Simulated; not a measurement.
A set of 12 reactions (isomerisation), with CCSD(T)/CBS values in kJ/mol:

```
                                         reaction      ΔE
                  `CC(S)[SiH2]F` → `CC(F)S[SiH3]`   154.0
         `C[N]([SiH3])[ZnH]` → `N[CH2][Zn][SiH3]`    94.8
                    `CCO[SiH2]C` → `CC(C)O[SiH3]`    34.4
                    `CCBC[SiH3]` → `CCB(C)[SiH3]`    33.1
            `OC1([SiH3])N=C1F` → `C[SiH](F)N=C=O`  -607.0
                   `CC(S)[SiH2]F` → `C[SiH](F)CS`   -47.5
               `CO/C=C/[SiH3]` → `CC1(O)C[SiH2]1`    28.6
                  `NB(F)O[SiH3]` → `OB(F)N[SiH3]`    38.3
  `[CH3][Al]([SiH3])[SH]` → `[CH3][AlH][S][SiH3]`   -53.0
                    `OC1C[SiH2]N1` → `CN(C)[Si]O`  -100.2
`[SiH3][CH]1[CH2][GeH2]1` → `C[SiH]1[CH2][GeH2]1`   -61.2
                              `CNC(N)N` → `NCNCN`    23.0
```

Isolated molecules relaxed with PBE0-D4/def2-TZVP; ΔE leaves out vibrations. CBS: MP2 limit from def2 TZ/QZ plus the TZ coupled-cluster correction, frozen cores. DFT in def2-TZVPP. B3LYP here is the variant with VWN-RPA as its local correlation; programs differ in this. For Ge outer-core shells are correlated without core-valence functions, which leaves a few kJ/mol of doubt a bond. Scalar relativity is left out up to krypton. Each species was taken in one conformer, which may not be the lowest.

(1) Give the mean, mean absolute and largest difference (level minus CCSD(T)/CBS, kJ/mol) for: PBE-D4, r2SCAN-D4, ωB97X-V, ωB97M-V, PBE, PBE0, B3LYP, MP2/def2-TZVPP, HF/def2-QZVPP, MP2/def2-QZVPP, SCS-MP2/def2-QZVPP, HF/CBS(def2), MP2/CBS(def2), CCSD/CBS(def2). (Estimate.)

The largest T1 diagnostic in the set is 0.015, for `C[N]([SiH3])[ZnH]` (customary mark 0.02).

CCSD(T)/CBS is a level of theory with its own doubt, and the functionals carry their triple-zeta basis error, so these figures describe this set and don't rank the functionals.

## Answers

(1) The calculation gave: 
```tsv
level	mean	mean absolute	largest
PBE-D4	-3.1	10.7	28.7
r2SCAN-D4	-2.6	5.5	-13.5
ωB97X-V	0.4	3.8	14.5
ωB97M-V	-1.4	3.0	-6.6
PBE	-3.2	11.7	-32.1
PBE0	-2.5	9.0	-21.5
B3LYP	-2.5	8.6	19.2
MP2/def2-TZVPP	0.8	5.6	14.4
HF/def2-QZVPP	1.3	13.8	-54.3
MP2/def2-QZVPP	0.4	6.3	-16.9
SCS-MP2/def2-QZVPP	1.7	5.6	14.2
HF/CBS(def2)	1.4	13.9	-54.6
MP2/CBS(def2)	-0.2	6.5	-18.1
CCSD/CBS(def2)	-0.2	1.6	-8.2
```

Wall-clock times of runs on species here (10 to 16 atoms): PBE-D4/def2-TZVPP single point (23 runs), 1.4 to 4 s each; r2SCAN-D4/def2-TZVPP single point (23 runs), 2.1 to 7.5 s each; wB97X-V/def2-TZVPP single point (23 runs), 3.5 to 13 s each; wB97M-V/def2-TZVPP single point (23 runs), 5 to 19 s each; PBE0-D4/def2-TZVP relaxation (23 runs), 13 s to 2.1 min each; CCSD(T)/def2-TZVPP single point (21 runs), 42 s to 23 min each. They ran on 4 threads of various AMD EPYC, Arm Neoverse and Intel Xeon processors. The hosts were shared, so the times are rough. The program was a development build.
